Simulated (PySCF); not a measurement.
Species: C₅H₁₃Si₂ (doublet state).
Geometry (GFN2-xTB, Å), atoms numbered from 1 in this order:
```
atom  x, y, z in Å
C1    -2.7619   -0.9403   -1.0006
C2    -1.9769   -0.9423    0.0611
C3    -1.2539    0.2525    0.5910
C4     0.2723    0.0616    0.5151
Si5    1.1623    1.4805    1.4154
C6     0.7397   -0.0580   -0.9361
Si7    2.6278   -0.2174   -1.0926
H8    -3.2516   -1.8326   -1.3535
H9    -2.9528   -0.0390   -1.5609
H10   -1.7974   -1.8630    0.6036
H11   -1.5452    0.4057    1.6353
H12   -1.5404    1.1426    0.0256
H13    0.5091   -0.8822    1.0226
H14    0.9926    2.7733    0.7535
H15    0.7720    1.5753    2.8234
H16    0.2475   -0.9150   -1.4034
H17    0.4028    0.8202   -1.4933
H18    2.9420   -0.8324   -2.3892
H19    3.2653    1.0990   -1.0156
H20    3.1416   -1.0778   -0.0238
```

The hyperfine couplings belong to this conformer and change with its torsions.

Identity: `C=CC[C@H]([SiH2])C[SiH3]` [radical].

Computed, not measured: UKS B3LYP, pcH-1 on C H Si, non-relativistic, mean-field spin-orbit, GIAO (PySCF). The structure is a single GFN2-xTB conformer in the gas phase; no vibrational or solvent corrections. Couplings are sensitive to structure, and on GFN2-xTB geometries they can be far from those on DFT ones, by a factor of two or more for some ions and for spin on atoms past the first row. No stability test was run, so a lower SCF solution isn't excluded.

Question: What is the g tensor, term by term?

Answer: 
```json
{"Δg (ppm)": "relativistic mass correction", "1": "-133", "2": "-133", "3": "-133"}
{"Δg (ppm)": "gauge correction", "1": "15", "2": "56", "3": "53"}
{"Δg (ppm)": "orbital Zeeman/spin–orbit", "1": "-165", "2": "1802", "3": "1969"}
{"Δg (ppm)": "total", "1": "-283", "2": "1725", "3": "1889"}
```

So g = 2.00204, 2.00404, 2.00421 and g_iso = 2.00343; the tensor is close to axial: the two nearest values differ by 8 % of g3 − g1. 

Question: What are the electron Larmor frequencies g μB B/h along the three axes at 1200 mT?

Answer: 33.6252, 33.6589, 33.6617 GHz for g1, g2 and g3, a range of 36.5 MHz.

Question: Average each term over the three axes. Which is largest in size?

Answer: The orbital-Zeeman/spin–orbit term 1202, the mass correction -133 and the gauge correction 41 ppm, for a total of 1110 ppm. The orbital-Zeeman/spin–orbit term is the largest in size. The mass correction is the same along every axis, so the anisotropy comes from the other two: their spans along these axes are 41 (gauge) and 2134 ppm (orbital Zeeman/spin–orbit).

Question: In a frozen sample, at which fields do the three g values resonate at 9.5, 34, 94 and 263 GHz (hyperfine left aside), and which band first spreads them over more than twice a line width of 0.5 mT?

Answer: 
| band | GHz | B(g3) mT | B(g2) mT | B(g1) mT | spread mT |
| --- | --- | --- | --- | --- | --- |
| X | 9.5 | 338.66 | 338.69 | 339.03 | 0.37 |
| Q | 34.0 | 1212.06 | 1212.16 | 1213.38 | 1.31 |
| W | 94.0 | 3350.99 | 3351.27 | 3354.63 | 3.64 |
| J | 263.0 | 9375.65 | 9376.42 | 9385.82 | 10.17 |

The spread grows in proportion to the frequency. Q band is the first where it exceeds 1.0 mT.

The largest Mulliken spin population is on Si5 (+0.97). The angles at Si5 add up to 335.6°, so it is pyramidal.

The HOMO–LUMO gaps are 5.49 eV among the α and 4.77 eV among the β orbitals.

Time and hardware: the PySCF run behind this (20 atoms in its input) took 2.9 min of wall time on one thread of Intel Xeon at 2.7 GHz, with a peak memory of 1.2 GiB. The host was shared, so the time is rough.
